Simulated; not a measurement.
All-electron atom: Cr in [Ne] 3s2 3p5 3d5 4s2 (not the ground configuration). All-electron calculation, scalar-relativistic Kohn-Sham, BLYP, spin-polarised, spherical densities, finite nucleus; open shells are filled with parallel spins first; Fermi nuclear charge, rms radius 3.6452 fm. Program: a radial shooting solver on a logarithmic mesh with Libxc functionals.

Normalised radial functions P(r) = r R(r), r in bohr:

```
   r/bohr * 4s down, o 3d down (the largest magnitude, 0.801, reaches the edge; | marks zero, & curves that meet)
 0.003601                             o*
 0.004726                             o*
 0.006253                             o*
 0.008208                             o*
  0.01077                             o *
  0.01414                             o *
  0.01856                             o  *
  0.02436                             o  *
  0.03198                             o  *
  0.04198                             o  *
  0.05554                             o *
   0.0729                             |&
  0.09569                            *|o
   0.1256                          *  |  o
   0.1649                        *    |    o
   0.2164                        *    |       o
    0.284                          *  |           o
   0.3728                             |*               o
   0.4933                             |     *               o
   0.6475                             |       *                 o
   0.8499                             |      *                   o
    1.116                             *                        o
    1.464                    *        |                     o
    1.922             *               |                o
    2.523         *                   |           o
    3.311          *                  |       o
    4.381               *             |    o
    5.751                     *       | o
    7.548                          *  |o
    9.908                            *o
```

4s down: eigenvalue -4.305 eV, 3 radial nodes at r = 0.0828, 0.351, 1.12 bohr, <r> = 3.37 bohr, 90 % of the charge inside 5.16 bohr. 3d down (empty): eigenvalue -3.242 eV, 0 radial nodes, <r> = 1.50 bohr, 90 % of the charge inside 2.78 bohr.

Run time: the run behind this needed 0.17 s of wall time on one thread (processor not recorded).
